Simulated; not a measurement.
The lawrencium ion Lr47+, 56 electrons, occupied as [Kr] 4d10 4f10.

Calculated with a radial shooting solver on a logarithmic mesh with Libxc functionals: scalar-relativistic Kohn-Sham, PBEsol, spin-polarised, spherical densities, point nucleus; open shells are filled with parallel spins first (spin-orbit coupling, left out, can overturn this in heavy ions).

Energy parts (hartree):
| part | energy |
|---|---|
| total | -36194.1734 |
| kinetic | 45649.8076 |
| electron-nucleus | -90107.1142 |
| Hartree | 8755.4501 |
| exchange-correlation | -492.3169 |

Orbitals (lengths in bohr, moments of r in powers of bohr; <r^-3> diverges for s and p1/2; r(90%) holds 90 % of the orbital's charge):
orbital  occ.  eigenvalue (hartree)  <r^-3>  r(90%)
1s down     1             -5744.057       -  0.0214
1s up       1             -5744.056       -  0.0214
2s up       1             -1182.351       -  0.0751
2s down     1             -1182.339       -  0.0751
2p up       3             -948.3719   78310  0.0760
2p down     3             -948.3600   78310  0.0760
3s up       1             -361.2484       -   0.182
3s down     1             -361.0077       -   0.182
3p up       3             -297.8276   20050   0.195
3p down     3             -297.5584   20080   0.195
3d up       5             -253.3019    1975   0.184
3d down     5             -253.0881    1978   0.184
4s up       1             -145.7210       -   0.369
4s down     1             -145.3690       -   0.369
4p up       3             -124.3249    6039   0.404
4p down     3             -124.0069    6021   0.404
4d up       5             -107.0123   571.0   0.418
4d down     5             -106.6975   568.8   0.418
4f up       7             -90.74732   138.4   0.401
4f down     3             -90.37247   138.0   0.402
5s up       0             -76.68853       -   0.655
5s down     0             -76.52616       -   0.656
5p up       0             -68.00455    2327   0.712
5p down     0             -67.86762    2317   0.713

The highest occupied level is 4f down at -2459.2 eV. Spin moment in Bohr magnetons: 4. For comparison, the ionisation energy in NIST's Atomic Spectra Database is 2380 eV (theoretical). In exact Kohn-Sham theory the highest level is minus the ionisation energy, but local and semilocal functionals leave it too shallow, through self-interaction and a potential that decays too fast; potentials with the right tail come closer. Summed over all electrons, <r^2> = 2.783 bohr^2, which gives a Langevin (diamagnetic) susceptibility term of -2.2 x 10^-6 cm^3/mol. The density falls to 0.001 e/bohr^3 at r = 0.88 bohr.

Run time: the run behind this needed 0.24 s (wall time) on one thread (processor not recorded).
